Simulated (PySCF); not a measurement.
Run record: coupled-cluster job, `B(P)(OC)O`.

Method: EOM-CCSD/aug-cc-pVDZ, vertical, frozen core, gas phase (PySCF 2.14.0). Geometry: PBE0-D3(BJ)/def2-SVP. A driver script takes a list of jobs; this job's settings line and coordinates (Å) are shown.

Input:
```
{"job": {"kind": "eom", "basis": "aug-cc-pVDZ", "nee": 0}, "charge": 0, "multiplicity": 1}
C      1.798855     0.169932     0.295531
O      0.626881     0.918697     0.114865
B     -0.605855     0.361452    -0.020659
O     -1.674417     1.185510    -0.156424
P     -0.925928    -1.551797     0.106095
H      1.640250    -0.688133     0.971675
H      2.564766     0.821877     0.739177
H      2.182067    -0.209194    -0.666734
H     -1.402289     2.111609    -0.120727
H     -0.012498    -1.927551    -0.924269
H     -2.076189    -1.555963    -0.731797
```

Output:
```
E(HF) = -556.6354595805
E(MP2) = -557.3951318312
E(CCSD) = -557.4438160327
T1 diagnostic = 0.0146

EOM-IP-CCSD (eV)   Koopmans (eV)
   9.5750       9.9553
  11.1162      12.7487
  11.3666      12.3878
  12.8996      14.2420
  13.1672      13.8874
  13.4618      15.0154
  13.6033      15.4259
  16.0525      17.6803
```

What share of the CCSD correlation energy does MP2 give?

MP2 -0.75967 Eh against CCSD -0.80836 Eh: 94.0 %.

How far is the first EOM-IP root from its Koopmans value?

9.57 eV against 9.96 eV, a difference of -0.39 eV.

Main results: CCSD correlation energy -0.8084 Eh; T1 diagnostic 0.015; first ionisation 9.57 eV.

Estimate the wall time. Hardware: an Arm Neoverse V1 with one thread, shared host.

About 10 min.

One conformer stands for the species.
Labels such as C1 count atoms from 1, the log's own numbers from 0.
